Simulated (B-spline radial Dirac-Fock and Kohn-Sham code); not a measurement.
Calculated with a radial finite-basis atomic code, using relativistic Hartree-Fock (Dirac-Fock) wave functions, averaged over the configuration.

**Question.** This computed X-ray form factor belongs to an atom or ion in its tabulated ground configuration. Which?

```csv
sin θ/λ (Å⁻¹),f₀
0.05,12.998
0.1,12.992
0.15,12.983
0.25,12.952
1,12.274
1.4,11.655
2.5,9.581
3.5,7.848
6,5.039
```

**Answer.** Ra⁷⁵⁺, with 13 electrons in [Ne] 3s2 3p1. f₀ tends to the number of electrons as s goes to zero, which the first rows give only roughly, and the rate of fall reflects the nuclear charge, 88.

**Question.** This computed X-ray form factor belongs to an atom or ion in its tabulated ground configuration. Which?

```
sin θ/λ (Å⁻¹)      f₀
         0.05  35.928
          0.1  35.714
         0.25  34.284
          0.4  31.911
          1.6  13.895
          1.8  12.269
          3.5   5.285
            5   3.774
            6   2.909
```

**Answer.** Sm²⁶⁺, with 36 electrons in [Ar] 3d10 4s2 4p6. f₀ tends to the number of electrons as s goes to zero, which the first rows give only roughly, and the rate of fall reflects the nuclear charge, 62.

**Question.** This computed X-ray form factor belongs to an atom or ion in its tabulated ground configuration. Which?

```tsv
sin θ/λ (Å⁻¹)	f₀
0.1	34.938
0.2	34.755
0.3	34.453
0.5	33.520
0.7	32.206
1	29.722
1.8	22.324
3	14.449
4	10.463
```

**Answer.** Lr⁶⁸⁺, with 35 electrons in [Ar] 3d10 4s2 4p5. f₀ tends to the number of electrons as s goes to zero, which the first rows give only roughly, and the rate of fall reflects the nuclear charge, 103.

**Question.** This computed X-ray form factor belongs to an atom or ion in its tabulated ground configuration. Which?

```csv
sin θ/λ (Å⁻¹),f₀
0.1,29.968
0.35,29.606
0.45,29.354
0.9,27.558
1.2,25.893
1.4,24.651
2,20.682
3,14.679
5,7.680
```

**Answer.** Rf⁷⁴⁺, with 30 electrons in [Ar] 3d10 4s2. f₀ tends to the number of electrons as s goes to zero, which the first rows give only roughly, and the rate of fall reflects the nuclear charge, 104.
